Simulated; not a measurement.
The numbers below are computed, except where a source is named.
How relativity changes the ionisation of the americium ion Am+ ([Rn] 5f7 7s1) to Am2+ ([Rn] 5f7). Spin-unpolarised spherical Kohn-Sham, PBEsol, point nucleus unless stated (finite: rms radius 5.9048 fm), a radial shooting solver on a logarithmic mesh with Libxc functionals. A level marked "c x" has the speed of light scaled by that factor and shares open shells by 2j + 1; other Dirac levels either fill j = l - 1/2 first or share by 2j + 1.

| level | E(Am+) (hartree) | E(Am2+) (hartree) | IE (eV) | HOMO | <r> HOMO (bohr) |
|---|---|---|---|---|---|
| non-rel. | -27694.4564 | -27694.0927 | 9.895 | 7s | 4.327 |
| scalar-rel. | -30382.9228 | -30382.4891 | 11.801 | 5f | 1.344 |
| scalar-rel., finite nucleus | -30358.6203 | -30358.1873 | 11.782 | 5f | 1.344 |
| Dirac, 2j+1 shares | -30513.3282 | -30512.8939 | 11.817 | 5f7/2 | 1.377 |
| Dirac, low j first | -30513.4553 | -30513.0225 | 11.779 | 5f7/2 | 1.390 |
| Dirac, 2j+1 shares, finite nucleus | -30488.4852 | -30488.0516 | 11.798 | 5f7/2 | 1.377 |
| Dirac, c x 1.5 | -28751.7498 | -28751.3632 | 10.520 | 7s1/2 | 4.088 |
| Dirac, c x 10 | -27715.8875 | -27715.5234 | 9.907 | 7s1/2 | 4.322 |
| Dirac, c x 100 | -27694.6702 | -27694.3066 | 9.895 | 7s1/2 | 4.327 |

NIST Atomic Spectra Database: 11.7 eV (semi-empirical). The relativistic part of the total energy of Am+ is -2794 hartree (Dirac, 2j+1 shares, finite nucleus), 10 % of the non-relativistic value. Spin polarisation and multiplet splitting of open shells are left out at every level.

Beside tabulated values, note that relativity, absent from the non-relativistic runs, is large for the heavy elements, and spin-unpolarised runs miss the spin-polarisation part of the exchange energy of open shells, and scalar-relativistic runs lack spin-orbit coupling.

Cost: 18 timed runs behind this needed 0.14 to 0.26 s of wall time each (median 0.23 s), on one thread (processor not recorded).
